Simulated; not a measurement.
Input (B3LYP-D3(BJ)/def2-TZVP):

Input:
```yaml
crystal:
  periodic: [false, false, false]
  atoms:
    - {symbol: B, position_ang: [-0.43371238, -0.05605350, -0.12308293]}
    - {symbol: H, position_ang: [-1.08865048, -0.26406280, 0.85440201]}
    - {symbol: H, position_ang: [-1.14794754, 0.82404389, -0.50062037]}
    - {symbol: H, position_ang: [-0.42679155, -0.60433790, -1.18436984]}
    - {symbol: O, position_ang: [2.05377432, 0.06772999, 0.66390564]}
    - {symbol: C, position_ang: [0.98956720, 0.05124095, 0.32109760]}
basis:
  gaussian:
    orbitals: def2-TZVP
hamiltonian:
  xc: b3lyp
  dispersion: d3bj
total_charge: 1
magnetization: {spin_polarized: true, initial_magnetization: 1}
relax: {f_tol: 0.002, max_steps: 150}
```

Output:

```
Functional definition: B3LYP
integrals: 0.02 GiB planned
632 factors; their error is unknown
mean field: 0.35 GiB planned
mean field evaluation 1: about -3790.7583 eV, gradient 4.9e1 eV
mean field evaluation 2: about -3750.0025 eV, gradient 1.0e2 eV
mean field evaluation 4: about -3798.9988 eV, gradient 5.3e0 eV
mean field evaluation 8: about -3799.1646 eV, gradient 1.9e-1 eV
mean field evaluation 16: about -3799.1648 eV, gradient 2.5e-4 eV
mean field -3799.16477825 eV, -139.6167304345 hartree, gradient 2.0e-5 eV, S^2 0.755782; 0 other end points of the search recorded, 0 dependent functions left out
the calculation of the forces begins
reference -3799.16497762 eV, -139.6167377611 hartree; 11, 10 occupied and 100, 101 virtual orbitals, 632 factors
relax step   1: F+E_penalty+E_count = -3799.28785156 eV  Δ(F+E_penalty+E_count) = +0.000e0 eV  max|allowed force component| = 2.036e0 eV/Å  Δτ_max = 0.0000 Å  (34 SCF iters, accepted)
these checks for a lower state are left out or cut short: starts, cluster_reference, orbital_swaps, neighbouring_geometries, increment
integrals: 0.02 GiB planned
632 factors; their error is unknown
mean field: 0.35 GiB planned
mean field -3799.36888918 eV, -139.6242313726 hartree, gradient 2.0e-5 eV, S^2 0.755086; 0 other end points of the search recorded, 0 dependent functions left out
the calculation of the forces begins
reference -3799.36909141 eV, -139.6242388046 hartree; 11, 10 occupied and 100, 101 virtual orbitals, 632 factors
relax step   2: F+E_penalty+E_count = -3799.49095287 eV  Δ(F+E_penalty+E_count) = -2.031e-1 eV  max|allowed force component| = 6.384e-1 eV/Å  Δτ_max = 0.0977 Å  (36 SCF iters, accepted)
these checks for a lower state are left out or cut short: starts, cluster_reference, orbital_swaps, neighbouring_geometries, increment
integrals: 0.02 GiB planned
632 factors; their error is unknown
mean field: 0.35 GiB planned
mean field evaluation 32: about -3799.3966 eV, gradient 1.9e-5 eV
mean field -3799.39657335 eV, -139.6252487470 hartree, gradient 1.9e-5 eV, S^2 0.754958; 0 other end points of the search recorded, 0 dependent functions left out
the calculation of the forces begins
reference -3799.39677652 eV, -139.6252562135 hartree; 11, 10 occupied and 100, 101 virtual orbitals, 632 factors
relax step   3: F+E_penalty+E_count = -3799.51810547 eV  Δ(F+E_penalty+E_count) = -2.715e-2 eV  max|allowed force component| = 1.984e-1 eV/Å  Δτ_max = 0.0418 Å  (37 SCF iters, accepted)
these checks for a lower state are left out or cut short: starts, cluster_reference, orbital_swaps, neighbouring_geometries, increment
integrals: 0.02 GiB planned
632 factors; their error is unknown
mean field: 0.35 GiB planned
mean field -3799.38144982 eV, -139.6246929675 hartree, gradient 1.1e-5 eV, S^2 0.755351; 0 other end points of the search recorded, 0 dependent functions left out
the calculation of the forces begins
reference -3799.38165410 eV, -139.6247004747 hartree; 11, 10 occupied and 100, 101 virtual orbitals, 632 factors
relax step   4: F+E_penalty+E_count = -3799.50291443 eV  Δ(F+E_penalty+E_count) = +1.519e-2 eV  max|allowed force component| = 2.732e-1 eV/Å  Δτ_max = 0.0875 Å  (37 SCF iters, rejected (line search))
these checks for a lower state are left out or cut short: starts, cluster_reference, orbital_swaps, neighbouring_geometries, increment
integrals: 0.02 GiB planned
632 factors; their error is unknown
mean field: 0.35 GiB planned
mean field -3799.40288028 eV, -139.6254805226 hartree, gradient 1.8e-5 eV, S^2 0.755226; 0 other end points of the search recorded, 0 dependent functions left out
the calculation of the forces begins
reference -3799.40308334 eV, -139.6254879848 hartree; 11, 10 occupied and 100, 101 virtual orbitals, 632 factors
relax step   5: F+E_penalty+E_count = -3799.52457884 eV  Δ(F+E_penalty+E_count) = -6.473e-3 eV  max|allowed force component| = 1.852e-1 eV/Å  Δτ_max = 0.0437 Å  (36 SCF iters, accepted)
these checks for a lower state are left out or cut short: starts, cluster_reference, orbital_swaps, neighbouring_geometries, increment
integrals: 0.02 GiB planned
632 factors; their error is unknown
mean field: 0.35 GiB planned
[...]
mean field -3799.40962733 eV, -139.6257284722 hartree, gradient 1.5e-5 eV, S^2 0.755195; 0 other end points of the search recorded, 0 dependent functions left out
the calculation of the forces begins
reference -3799.40983060 eV, -139.6257359422 hartree; 11, 10 occupied and 100, 101 virtual orbitals, 632 factors
relax step   6: F+E_penalty+E_count = -3799.53133077 eV  Δ(F+E_penalty+E_count) = -6.752e-3 eV  max|allowed force component| = 3.199e-1 eV/Å  Δτ_max = 0.0345 Å  (37 SCF iters, accepted)
these checks for a lower state are left out or cut short: starts, cluster_reference, orbital_swaps, neighbouring_geometries, increment
integrals: 0.02 GiB planned
632 factors; their error is unknown
mean field: 0.35 GiB planned
mean field -3799.43368772 eV, -139.6266126752 hartree, gradient 8.4e-6 eV, S^2 0.754990; 0 other end points of the search recorded, 0 dependent functions left out
the calculation of the forces begins
reference -3799.43389107 eV, -139.6266201479 hartree; 11, 10 occupied and 100, 101 virtual orbitals, 632 factors
relax step   7: F+E_penalty+E_count = -3799.55563199 eV  Δ(F+E_penalty+E_count) = -2.430e-2 eV  max|allowed force component| = 5.456e-1 eV/Å  Δτ_max = 0.0666 Å  (36 SCF iters, accepted)
these checks for a lower state are left out or cut short: starts, cluster_reference, orbital_swaps, neighbouring_geometries, increment
integrals: 0.02 GiB planned
632 factors; their error is unknown
mean field: 0.35 GiB planned
mean field evaluation 64: about -3799.5124 eV, gradient 2.3e-1 eV
mean field -3799.51342485 eV, -139.6295429604 hartree, gradient 2.4e-5 eV, S^2 0.754035; 0 other end points of the search recorded, 0 dependent functions left out
the calculation of the forces begins
reference -3799.51362848 eV, -139.6295504439 hartree; 11, 10 occupied and 100, 101 virtual orbitals, 632 factors
relax step   8: F+E_penalty+E_count = -3799.63628689 eV  Δ(F+E_penalty+E_count) = -8.065e-2 eV  max|allowed force component| = 6.536e-1 eV/Å  Δτ_max = 0.1278 Å  (35 SCF iters, accepted)
these checks for a lower state are left out or cut short: starts, cluster_reference, orbital_swaps, neighbouring_geometries, increment
integrals: 0.02 GiB planned
632 factors; their error is unknown
mean field: 0.35 GiB planned
mean field -3799.65022250 eV, -139.6345701813 hartree, gradient 2.5e-5 eV, S^2 0.752981; 0 other end points of the search recorded, 0 dependent functions left out
the calculation of the forces begins
reference -3799.65042668 eV, -139.6345776847 hartree; 11, 10 occupied and 100, 101 virtual orbitals, 632 factors
relax step   9: F+E_penalty+E_count = -3799.77411786 eV  Δ(F+E_penalty+E_count) = -1.378e-1 eV  max|allowed force component| = 9.052e-1 eV/Å  Δτ_max = 0.1588 Å  (38 SCF iters, accepted)
these checks for a lower state are left out or cut short: starts, cluster_reference, orbital_swaps, neighbouring_geometries, increment
integrals: 0.02 GiB planned
632 factors; their error is unknown
mean field: 0.35 GiB planned
mean field -3799.72358907 eV, -139.6372663530 hartree, gradient 2.1e-5 eV, S^2 0.753280; 0 other end points of the search recorded, 0 dependent functions left out
the calculation of the forces begins
reference -3799.72379356 eV, -139.6372738680 hartree; 11, 10 occupied and 100, 101 virtual orbitals, 632 factors
relax step  10: F+E_penalty+E_count = -3799.84569874 eV  Δ(F+E_penalty+E_count) = -7.158e-2 eV  max|allowed force component| = 1.201e0 eV/Å  Δτ_max = 0.1928 Å  (40 SCF iters, accepted)
these checks for a lower state are left out or cut short: starts, cluster_reference, orbital_swaps, neighbouring_geometries, increment
integrals: 0.02 GiB planned
632 factors; their error is unknown
mean field: 0.35 GiB planned
mean field -3799.81265639 eV, -139.6405395169 hartree, gradient 2.7e-5 eV, S^2 0.753115; 0 other end points of the search recorded, 0 dependent functions left out
the calculation of the forces begins
reference -3799.81286066 eV, -139.6405470234 hartree; 11, 10 occupied and 100, 101 virtual orbitals, 632 factors
relax step  11: F+E_penalty+E_count = -3799.93541019 eV  Δ(F+E_penalty+E_count) = -8.971e-2 eV  max|allowed force component| = 2.835e-1 eV/Å  Δτ_max = 0.0653 Å  (34 SCF iters, accepted)
these checks for a lower state are left out or cut short: starts, cluster_reference, orbital_swaps, neighbouring_geometries, increment
integrals: 0.02 GiB planned
632 factors; their error is unknown
mean field: 0.35 GiB planned
mean field evaluation 96: about -3799.8166 eV, gradient 2.1e-3 eV
mean field -3799.81659410 eV, -139.6406842251 hartree, gradient 1.1e-5 eV, S^2 0.753185; 0 other end points of the search recorded, 0 dependent functions left out
the calculation of the forces begins
reference -3799.81679797 eV, -139.6406917171 hartree; 11, 10 occupied and 100, 101 virtual orbitals, 632 factors
relax step  12: F+E_penalty+E_count = -3799.93942350 eV  Δ(F+E_penalty+E_count) = -4.013e-3 eV  max|allowed force component| = 2.899e-1 eV/Å  Δτ_max = 0.0414 Å  (36 SCF iters, accepted)
these checks for a lower state are left out or cut short: starts, cluster_reference, orbital_swaps, neighbouring_geometries, increment
integrals: 0.02 GiB planned
632 factors; their error is unknown
mean field: 0.35 GiB planned
mean field -3799.82132048 eV, -139.6408579161 hartree, gradient 2.6e-5 eV, S^2 0.753191; 0 other end points of the search recorded, 0 dependent functions left out
the calculation of the forces begins
reference -3799.82152467 eV, -139.6408654199 hartree; 11, 10 occupied and 100, 101 virtual orbitals, 632 factors
relax step  13: F+E_penalty+E_count = -3799.94405464 eV  Δ(F+E_penalty+E_count) = -4.631e-3 eV  max|allowed force component| = 8.116e-2 eV/Å  Δτ_max = 0.0222 Å  (34 SCF iters, accepted)
these checks for a lower state are left out or cut short: starts, cluster_reference, orbital_swaps, neighbouring_geometries, increment
integrals: 0.02 GiB planned
632 factors; their error is unknown
mean field: 0.35 GiB planned
mean field -3799.82176540 eV, -139.6408742666 hartree, gradient 2.4e-5 eV, S^2 0.753182; 0 other end points of the search recorded, 0 dependent functions left out
the calculation of the forces begins
reference -3799.82196956 eV, -139.6408817695 hartree; 11, 10 occupied and 100, 101 virtual orbitals, 632 factors
relax step  14: F+E_penalty+E_count = -3799.94453292 eV  Δ(F+E_penalty+E_count) = -4.783e-4 eV  max|allowed force component| = 3.088e-2 eV/Å  Δτ_max = 0.0078 Å  (35 SCF iters, accepted)
these checks for a lower state are left out or cut short: starts, cluster_reference, orbital_swaps, neighbouring_geometries, increment
integrals: 0.02 GiB planned
632 factors; their error is unknown
mean field: 0.35 GiB planned
mean field -3799.82189912 eV, -139.6408791808 hartree, gradient 2.4e-5 eV, S^2 0.753184; 0 other end points of the search recorded, 0 dependent functions left out
the calculation of the forces begins
reference -3799.82210329 eV, -139.6408866841 hartree; 11, 10 occupied and 100, 101 virtual orbitals, 632 factors
relax step  15: F+E_penalty+E_count = -3799.94468519 eV  Δ(F+E_penalty+E_count) = -1.523e-4 eV  max|allowed force component| = 1.740e-2 eV/Å  Δτ_max = 0.0059 Å  (36 SCF iters, accepted)
these checks for a lower state are left out or cut short: starts, cluster_reference, orbital_swaps, neighbouring_geometries, increment
integrals: 0.02 GiB planned
632 factors; their error is unknown
mean field: 0.35 GiB planned
mean field -3799.82195835 eV, -139.6408813576 hartree, gradient 2.4e-5 eV, S^2 0.753183; 0 other end points of the search recorded, 0 dependent functions left out
the calculation of the forces begins
reference -3799.82216255 eV, -139.6408888617 hartree; 11, 10 occupied and 100, 101 virtual orbitals, 632 factors
relax step  16: F+E_penalty+E_count = -3799.94473467 eV  Δ(F+E_penalty+E_count) = -4.949e-5 eV  max|allowed force component| = 4.390e-3 eV/Å  Δτ_max = 0.0030 Å  (35 SCF iters, accepted)
these checks for a lower state are left out or cut short: starts, cluster_reference, orbital_swaps, neighbouring_geometries, increment
integrals: 0.02 GiB planned
632 factors; their error is unknown
mean field: 0.35 GiB planned
mean field evaluation 128: about -3799.8220 eV, gradient 2.2e-2 eV
mean field -3799.82195818 eV, -139.6408813512 hartree, gradient 6.0e-5 eV, S^2 0.753182; 0 other end points of the search recorded, 0 dependent functions left out
the calculation of the forces begins
reference -3799.82216237 eV, -139.6408888550 hartree; 11, 10 occupied and 100, 101 virtual orbitals, 632 factors
relax step  17: F+E_penalty+E_count = -3799.94473620 eV  Δ(F+E_penalty+E_count) = -1.529e-6 eV  max|allowed force component| = 1.214e-3 eV/Å  Δτ_max = 0.0005 Å  (24 SCF iters, accepted)
integrals: 0.02 GiB planned
632 factors; their error is unknown
mean field: 0.35 GiB planned
mean field -3799.82195818 eV, -139.6408813512 hartree, gradient 6.0e-5 eV, S^2 0.753182; 1 other end points of the search recorded, 0 dependent functions left out
the calculation of the forces begins
reference -3799.82216237 eV, -139.6408888550 hartree; 11, 10 occupied and 100, 101 virtual orbitals, 632 factors
Total energy: -3799.94494039 eV, -139.6454008642 hartree
Atom 0 at    -0.299296    -0.175079    -0.319744 Å, force    -0.000876     0.000816     0.000699 eV/Å
Atom 1 at    -1.263945     0.023533     0.548795 Å, force     0.000357     0.000972    -0.000739 eV/Å
Atom 2 at    -1.139946     0.772071     0.027562 Å, force     0.000138    -0.001214     0.000642 eV/Å
Atom 3 at    -0.501327    -0.812276    -1.282941 Å, force     0.000366    -0.000298    -0.000314 eV/Å
Atom 4 at     2.089065     0.167489     0.740619 Å, force    -0.001087     0.000068    -0.000282 eV/Å
Atom 5 at     1.061689     0.042822     0.317041 Å, force     0.001101    -0.000345    -0.000006 eV/Å
Dipole moment:    -0.903221     0.106231    -0.062401 e Å
```
